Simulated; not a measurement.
C$_{3}$H$_{10}$MoN$_{2}$O$_{2}$, SMILES `C[N]=[Mo]([OH])(=[N]C)[O]C`, relaxed with RKS PBE-D4/def2-SVP from a rough embedded geometry. The force threshold is 0.03 eV/Å; the program also tests the step.

The species carries charge 0 and has multiplicity 1. Mo: def2 effective core potential.

Start:

```xyz
18

C    -1.522    0.997   -1.233
N    -0.231    0.580   -1.553
Mo    0.807   -0.424   -0.301
O     2.796   -0.607   -1.073
N     0.108   -2.167   -0.083
C    -1.237   -2.356    0.402
O     0.903    0.521    1.464
C     1.359    1.794    1.182
H    -1.807    0.612   -0.220
H    -2.286    0.484   -1.942
H    -1.684    2.062   -1.286
H     3.302   -0.729   -0.271
H    -2.003   -1.913   -0.280
H    -1.355   -1.850    1.381
H    -1.456   -3.406    0.507
H     1.554    2.311    2.114
H     0.536    2.339    0.642
H     2.217    1.750    0.548
```

Task: How much energy does the relaxation release, and in how many steps? (Estimate.)

Result: the program gave: 271.02 kJ/mol, in 32 steps, 7 of them rejected.

Task: Which bonds change most? (Best estimate.)

Result: Computed: Mo3–O4 from 2.142 to 1.922 Å; N2–Mo3 from 1.911 to 1.751 Å; Mo3–N5 from 1.891 to 1.751 Å; Mo3–O7 from 2.004 to 1.900 Å.

Task: Give the relaxed structure. (An estimate is asked.)

Result: The calculation gave: 
```xyz
18

C    -1.569    1.141   -1.700
N    -0.348    0.710   -1.112
Mo    0.787   -0.294   -0.234
O     2.100   -0.891   -1.505
N    -0.042   -1.689    0.426
C    -1.081   -2.590    0.787
O     1.498    0.713    1.212
C     1.514    2.077    1.547
H    -2.455    0.605   -1.288
H    -1.556    0.979   -2.802
H    -1.726    2.230   -1.532
H     2.417   -1.809   -1.424
H    -2.057   -2.319    0.324
H    -1.224   -2.618    1.892
H    -0.835   -3.627    0.463
H     1.253    2.211    2.621
H     0.795    2.668    0.935
H     2.531    2.503    1.389
```
